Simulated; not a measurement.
Reactions of Cl₂H₄O₂Si₂ (`O[SiH](Cl)O[SiH2]Cl`).

Isolated molecules relaxed with PBE0-D4/def2-TZVP; ΔE leaves out vibrations. CCSD(T)/CBS is the MP2 limit (def2-TZVPP, def2-QZVPP) plus CCSD(T) − MP2 in def2-TZVPP, frozen cores. This one scheme is used for every species, atoms too. DFT in def2-TZVPP. Open shells (•) are unrestricted, without spin–orbit coupling. Spin–orbit coupling would lower the free atoms: a little for Cl. Elements past krypton have def2 core potentials. Bonds to Ge, I are less sure, by a few kJ/mol each and by 10 to 20 or more in all where they break to atoms, as the def2 sets lack core-valence functions. Scalar relativity is left out up to krypton. Each species was taken in one conformer, which may not be the lowest.

```
                                                                                 reaction  CCSD/CBS(def2) (kJ/mol)  B2PLYP (kJ/mol)
                                           `O[SiH](Cl)O[SiH2]Cl` → `O[SiH](O)[SiH](Cl)Cl`                      152              150
`O[SiH](Cl)O[SiH2]Cl` + `Cl[SiH2][S][GeH3]` → `Cl[SiH2]S[SiH2]Cl` + `O[SiH](Cl)[O][GeH3]`                       65               63
                                       `O[SiH](Cl)O[SiH2]Cl` → `O[Si@@H](Cl)[Si@@H](O)Cl`                      152              149
         `O[SiH](Cl)O[SiH2]Cl` + `F[SiH](Cl)I` → `Cl[SiH2]I` + `O[Si@@H](Cl)O[Si@H](F)Cl`                      -16              -15
         `O[SiH](Cl)O[SiH2]Cl` + `F[SiH]1CS1` → `Cl[SiH2]O[SiH2]Cl` + `O[C@@H]1S[Si@H]1F`                      210              202
                                   `O[SiH](Cl)O[SiH2]Cl` + H₂ → `Cl[SiH2]O[SiH2]Cl` + H₂O                       95               98
                                `O[SiH](Cl)O[SiH2]Cl` + Cl• → `O[SiH](Cl)O[SiH]Cl`• + HCl                      -25              -33
```

Give the CCSD(T)/CBS values in the same order. (Estimate.)

The calculation gave: 148, 63, 149, -16, 207, 98, -31 kJ/mol.

Largest T1 diagnostic: 0.013, for `O[C@@H]1S[Si@H]1F`.

Wall-clock times of runs on species here (2 to 10 atoms): CCSD(T)/def2-QZVPP single point (3 runs), 0.15 to 1.4 s each on 2 threads; CCSD(T)/def2-TZVPP single point (16 runs), 0.1 s to 4.1 min each on 2 to 4 threads, plus one NVIDIA H100 GPU for 6 of the runs; MP2/def2-QZVPP single point (13 runs), 3.1 to 23 s each on 2 to 4 threads, plus one NVIDIA H100 GPU for 6 of the runs; PBE0-D4/def2-TZVP vibrational analysis (9 runs), 0.15 s to 2 min each on 2 to 4 threads. They ran on various AMD EPYC, Arm Neoverse and Intel Xeon processors (where recorded). Some hosts and some GPUs were shared, and the program was a development build.
